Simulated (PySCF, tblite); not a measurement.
Isomers of C6H9FN (doublet state). Computed with GFN2-xTB (tblite): harmonic, unscaled wavenumbers at the GFN2-xTB geometry, gas phase. The method is semi-empirical: single wavenumbers can be off by several per cent or more. One conformer each. Open shells enter through the occupations alone, without spin polarisation, and single modes of such species can be off by tens of per cent.

Electronic energies: B3LYP/pcH-1 single points on the GFN2-xTB geometries (PySCF, gas phase).

```csv
SMILES,"electronic energy, lowest = 0 (kcal/mol)"
C[C@@]1(N)[C@H](F)[C@]12[CH]C2,43.0
C[C@@H]1CC=C(F)[C@@H]1[NH],2.4
[CH2]C[C@@H]1C=NC[C@@H]1F,0.0
```

Q: How do GFN2-xTB zero-point energies change the relative energies?

A: 
```json
{"SMILES": "[CH2]C[C@@H]1C=NC[C@@H]1F", "ZPE (kcal/mol)": "84.8", "of it from modes above 1550 cm⁻¹": "41.1", "electronic (kcal/mol)": "0.0", "with ZPE, lowest = 0 (kcal/mol)": "0.0", "lowest mode (cm⁻¹)": "46", "rings": "1"}
{"SMILES": "C[C@@H]1CC=C(F)[C@@H]1[NH]", "ZPE (kcal/mol)": "85.3", "of it from modes above 1550 cm⁻¹": "41.3", "electronic (kcal/mol)": "2.4", "with ZPE, lowest = 0 (kcal/mol)": "2.9", "lowest mode (cm⁻¹)": "64", "rings": "1"}
{"SMILES": "C[C@@]1(N)[C@H](F)[C@]12[CH]C2", "ZPE (kcal/mol)": "84.4", "of it from modes above 1550 cm⁻¹": "42.5", "electronic (kcal/mol)": "43.0", "with ZPE, lowest = 0 (kcal/mol)": "42.6", "lowest mode (cm⁻¹)": "143", "rings": "2"}
```

The zero-point energies span 0.9 kcal/mol, from `C[C@@]1(N)[C@H](F)[C@]12[CH]C2` to `C[C@@H]1CC=C(F)[C@@H]1[NH]`. The order is unchanged.

Q: And how do the electronic energies of GFN2-xTB itself compare?

A: `[CH2]C[C@@H]1C=NC[C@@H]1F` 0.0; `C[C@@H]1CC=C(F)[C@@H]1[NH]` 5.3; `C[C@@]1(N)[C@H](F)[C@]12[CH]C2` 35.5 kcal/mol, lowest = 0. Against the energies above, taken from the same isomer `[CH2]C[C@@H]1C=NC[C@@H]1F`, the largest difference is 7.5 kcal/mol.

Q: What do entropy and thermal enthalpy add at 298.15 K and 1 bar (rigid rotor, harmonic oscillator, one conformer each)?

A: 
```json
{"SMILES": "[CH2]C[C@@H]1C=NC[C@@H]1F", "point group": "C1", "symmetry number": "1", "S (cal/(mol K))": "92.5", "H − H(0) (kcal/mol)": "5.93", "ZPE + H − H(0) − TS (kcal/mol)": "63.1"}
{"SMILES": "C[C@@H]1CC=C(F)[C@@H]1[NH]", "point group": "C1", "symmetry number": "1", "S (cal/(mol K))": "89.3", "H − H(0) (kcal/mol)": "5.77", "ZPE + H − H(0) − TS (kcal/mol)": "64.4"}
{"SMILES": "C[C@@]1(N)[C@H](F)[C@]12[CH]C2", "point group": "C1", "symmetry number": "1", "S (cal/(mol K))": "91.4", "H − H(0) (kcal/mol)": "6.20", "ZPE + H − H(0) − TS (kcal/mol)": "63.4"}
```

S holds R ln(2S + 1) for the spin.

Wall time of the runs with 17 atoms in the input: PySCF (3 runs), 90 s to 3.1 min each. They ran on one thread of AMD EPYC or Intel Xeon at 2.5 GHz. The hosts were shared with other jobs, which can slow a run.
